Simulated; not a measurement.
One group Y is varied and pulled off as a radical: football cage [(HSn)11(YSn)O14(OH)6]2+, five-coordinate site. All species are isolated molecules in the gas phase. Each species was relaxed from one start; no search for lower structures was made at this level. In the def2 sets, heavy atoms carry core potentials. Strings in code marks are SMILES.

Level of theory: PBE-D3(BJ)/def2-SVP. All candidates: charge +2, multiplicity 1.

| Quantity | Value |
|---|---|
| HOMO–LUMO gap | 2.63 eV |
| LUMO | -8.19 eV |
| HOMO | -10.82 eV |

Task: Identify which member has these values.
A) football cage [(HSn)11(vinylSn)O14(OH)6]2+, five-coordinate site
B) football cage [(HSn)11(n-butylSn)O14(OH)6]2+, five-coordinate site
C) football cage [(HSn)11(methylSn)O14(OH)6]2+, five-coordinate site
D) football cage [(HSn)11(allylSn)O14(OH)6]2+, five-coordinate site

Result: D, football cage [(HSn)11(allylSn)O14(OH)6]2+, five-coordinate site. The others give football cage [(HSn)11(vinylSn)O14(OH)6]2+, five-coordinate site: 3.72 eV, -8.22 eV, -11.93 eV; football cage [(HSn)11(methylSn)O14(OH)6]2+, five-coordinate site: 3.81 eV, -8.23 eV, -12.04 eV; football cage [(HSn)11(n-butylSn)O14(OH)6]2+, five-coordinate site: 3.45 eV, -8.15 eV, -11.59 eV
